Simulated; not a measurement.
Results of a calculation; reference values are marked as such.
All-electron atom: Sg+ in [Rn] 5f14 6d3 7s2. Code: a radial shooting solver on a logarithmic mesh with Libxc functionals. Model: scalar-relativistic Kohn-Sham, Slater X-alpha with alpha = 0.98, spin-polarised, spherical densities, point nucleus; open shells are filled with parallel spins first (spin-orbit coupling, left out, can overturn this in heavy ions).

Normalised radial functions P(r) = r R(r), r in bohr:

r	5f up	7s up
0.001404	0.0000	0.0526
0.001648	0.0000	0.0560
0.001918	0.0000	0.0591
0.002251	0.0000	0.0618
0.002621	0.0000	0.0639
0.003076	0.0000	0.0653
0.00358	0.0000	0.0656
0.004202	0.0000	0.0644
0.004891	0.0000	0.0616
0.00574	0.0001	0.0564
0.006682	0.0001	0.0490
0.007842	0.0002	0.0382
0.009129	0.0003	0.0250
0.01071	0.0005	0.0080
0.01247	0.0009	-0.0108
0.01464	0.0015	-0.0324
0.01704	0.0026	-0.0532
0.01999	0.0044	-0.0731
0.02328	0.0073	-0.0875
0.02732	0.0123	-0.0942
0.0318	0.0199	-0.0893
0.03732	0.0325	-0.0696
0.04344	0.0508	-0.0365
0.05098	0.0795	0.0107
0.05935	0.1187	0.0604
0.06965	0.1757	0.1062
0.08108	0.2467	0.1297
0.09515	0.3386	0.1201
0.1108	0.4377	0.0727
0.13	0.5425	-0.0104
0.1513	0.6245	-0.0988
0.1776	0.6666	-0.1662
0.2067	0.6381	-0.1731
0.2426	0.5129	-0.1033
0.2824	0.2958	0.0209
0.3315	-0.0217	0.1619
0.3859	-0.3708	0.2426
0.4528	-0.7296	0.2194
0.5271	-1.0029	0.0886
0.6186	-1.1709	-0.1149
0.7202	-1.2007	-0.2916
0.8451	-1.1116	-0.3787
0.9839	-0.9487	-0.3271
1.155	-0.7401	-0.1398
1.344	-0.5427	0.1163
1.577	-0.3619	0.3959
1.836	-0.2278	0.6069
2.155	-0.1279	0.7257
2.509	-0.0672	0.7279
2.944	-0.0304	0.6317
3.427	-0.0125	0.4848
4.022	-0.0042	0.3191
4.682	-0.0012	0.1864
5.494	-0.0003	0.0901
6.396	-0.0001	0.0383
7.506	0.0000	0.0128
8.738	0.0000	0.0037

5f up: eigenvalue -47.557 eV, 1 radial node at r = 0.328 bohr, <r> = 0.840 bohr, 90 % of the charge inside 1.29 bohr. 7s up: eigenvalue -17.391 eV, 6 radial nodes at r = 0.0115, 0.0493, 0.128, 0.276, 0.567, 1.26 bohr, <r> = 2.60 bohr, 90 % of the charge inside 3.72 bohr.

Timing: the calculation behind this needed 0.5 s (wall time) on one thread (processor not recorded).
